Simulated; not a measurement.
Problem. The mean radii <r> (bohr) of the occupied orbitals of an atom or ion are listed with their occupations. Method: scalar-relativistic Kohn-Sham, PBE, spin-polarised, spherical densities, finite nucleus; Fermi nuclear charge, rms radius of each element as measured or else 0.836 A^(1/3) + 0.57 fm; computed with a radial shooting solver on a logarithmic mesh with Libxc functionals.

| orbital | occ. | <r> |
|---|---|---|
| 1s | 2 | 0.01200 |
| 2s | 2 | 0.05031 |
| 2p | 6 | 0.04810 |
| 3s | 2 | 0.1300 |
| 3p | 6 | 0.1362 |
| 3d | 10 | 0.1244 |
| 4s | 2 | 0.2777 |
| 4p | 6 | 0.3019 |
| 4d | 10 | 0.3102 |
| 4f | 14 | 0.2968 |
| 5s | 2 | 0.5349 |
| 5p | 6 | 0.5863 |

Name the element and its charge. Open shells, if any, are filled with parallel spins first.

Solution. Z = 100, fermium, charge +32: Fm32+ in [Xe] 4f14. The 1s radius gives Z: for a bare nucleus <r> = (2 gamma + 1)/(2Z) with gamma = sqrt(1 - (Z/c)^2), 0.01184 bohr for Z = 100, and screening makes it slightly larger (0.01200 here). The occupations add up to 68, and the charge is Z minus that.

The calculation behind this took 0.27 s (wall time) on one thread (processor not recorded).
